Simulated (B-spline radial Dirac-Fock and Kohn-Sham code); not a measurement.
**Two-hole binding energies of Db⁺**

System: Db⁺, [Rn] 5f14 6d2 7s2 (predicted ground configuration).

These are calculated numbers from an atomic code on a B-spline grid; the model is relaxed Dirac-Fock hole states (ΔSCF) with Breit and QED corrections and a finite nucleus. U is the two-hole binding energy less the two single-hole energies, the effective repulsion of the holes after relaxation. Each two-hole energy is an average over J within one jj subconfiguration.

```csv
holes,E(a) (eV),E(b) (eV),E(ab) (eV),U (eV)
1s⁻²,160740.3,160740.3,?,?
1s⁻¹ 2p3/2⁻¹,160740.3,23406.5,184677.2,530.4
1s⁻¹ 3p1/2⁻¹,160740.3,8003.1,168997.7,254.2
1s⁻¹ 3d3/2⁻¹,160740.3,5496.2,166407.9,171.4
2s⁻²,31900.8,31900.8,64214.7,413.0
2s⁻¹ 2p1/2⁻¹,31900.8,30882.2,63188.8,405.7
2p1/2⁻¹ 2p3/2⁻¹,30882.2,23406.5,54700.9,412.2
2p1/2⁻¹ 3d5/2⁻¹,30882.2,5169.3,36209.2,157.7
3d3/2⁻¹ 3d5/2⁻¹,5496.2,5169.3,10785.1,119.6
4f5/2⁻¹ 4f7/2⁻¹,766.4,742.5,1554.2,45.3
5p1/2⁻²,493.6,493.6,1013.1,25.8
5p3/2⁻²,360.7,360.7,743.3,21.8
5d3/2⁻²,220.3,220.3,461.4,20.7
5d3/2⁻¹ 5d5/2⁻¹,220.3,200.6,441.9,20.9
```

Q: Give the missing two-hole energy and U.

A: E(ab) = 324139.2 eV and U = 2658.6 eV.
